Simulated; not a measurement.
A nudged elastic band was laid between two geometries of AlH3O + GeH4 (10 atoms, charge 0, multiplicity 1).

Theory: RKS CAM-B3LYP-D4/def2-mTZVP.

```yaml
movable_images: 9
climbing_image: yes
spring: 5.0 eV/Å²
optimiser: quadratic models (default)
start_path: through a guess of the saddle point
force_threshold: 0.05 eV/Å
iteration_limit: 60
end_points: relaxed
```

Image 0:

```xyz
10
Properties=species:S:1:pos:R:3
Ge 0.186 0.094 -0.161
H 0.581 -0.321 1.252
H 1.350 -0.104 -1.135
H -0.348 1.518 -0.215
H -0.938 -0.868 -0.630
O -2.716 -0.011 1.472
Al -3.011 -0.953 0.075
H -2.991 -2.528 0.182
H -3.520 -0.153 -1.179
H -2.535 -0.413 2.327
```

Image 10:

```xyz
10
Properties=species:S:1:pos:R:3
Ge -0.195 -0.006 -0.725
H -0.761 0.502 3.137
H 0.960 -0.758 -0.056
H -0.033 1.507 -0.552
H -0.293 -0.376 -2.212
O -1.691 -0.479 0.090
Al -3.189 -1.243 -0.030
H -3.608 -1.894 -1.406
H -4.095 -1.263 1.256
H -1.038 0.270 2.485
```

Problem. Which bonds break or form, and what moves?

Solution. Bonds broken: Ge1–H2, O6–H10. Bonds formed: Ge1–O6, H2–H10. AlH3O + GeH4 becomes AlGeH5O + H2.

Problem. Give the energies along the band, and the barrier.

Solution. It converged. The highest image is number 5 of 0 to 10, 206.7 kJ/mol above the first end and 210.7 kJ/mol above the last; the last end lies 3.9 kJ/mol below the first. Neighbouring images differ by up to 1.9 eV, so the band resolves the path poorly. A vibrational analysis at the climbing image gives one clearly imaginary mode, 1422i cm⁻¹: a first-order saddle point. The orbitals stay closed-shell, which can raise the energy where a bond breaks towards radicals; this wasn't checked here.

| image | path coordinate (Å) | energy (kJ/mol) | Ge1–H2 (Å) | O6–H10 (Å) | Ge1–O6 (Å) |
| --- | --- | --- | --- | --- | --- |
| 0 | 0.00 | 0.0 | 1.52 | 0.96 | 3.33 |
| 1 | 1.61 | 5.8 | 1.53 | 0.96 | 3.47 |
| 2 | 3.21 | 8.9 | 1.53 | 0.96 | 3.80 |
| 3 | 4.82 | 10.0 | 1.54 | 0.96 | 4.02 |
| 4 | 6.43 | 27.1 | 1.53 | 0.96 | 2.94 |
| 5 | 8.04 | 206.7 | 1.95 | 1.13 | 1.99 |
| 6 | 8.84 | 42.7 | 2.49 | 1.81 | 1.80 |
| 7 | 9.65 | -1.0 | 3.21 | 2.32 | 1.77 |
| 8 | 10.45 | -3.4 | 3.65 | 2.67 | 1.77 |
| 9 | 11.25 | -3.6 | 3.86 | 2.64 | 1.77 |
| 10 | 12.05 | -3.9 | 3.94 | 2.59 | 1.77 |

Problem. What is the geometry of the highest image?

Solution. 
```xyz
10
Properties=species:S:1:pos:R:3:forces:R:3
Ge 0.015 -0.064 -0.073 0.00 0.01 0.00
H -0.541 0.899 1.527 0.00 0.00 0.00
H 1.090 -0.741 0.779 0.00 0.00 0.00
H 0.397 1.288 -0.679 0.00 0.00 0.00
H -0.237 -1.014 -1.276 0.00 0.00 0.00
O -1.881 -0.337 0.460 -0.01 -0.02 -0.01
Al -3.354 -1.158 0.092 0.01 0.01 0.00
H -3.380 -2.087 -1.171 0.00 0.00 0.00
H -4.550 -0.895 1.072 0.00 0.00 0.00
H -1.500 0.371 1.258 0.00 0.01 0.01
```

Run time: 9.1 min on 4 threads of Arm Neoverse V1, on a shared host, peak memory 0.28 GiB.
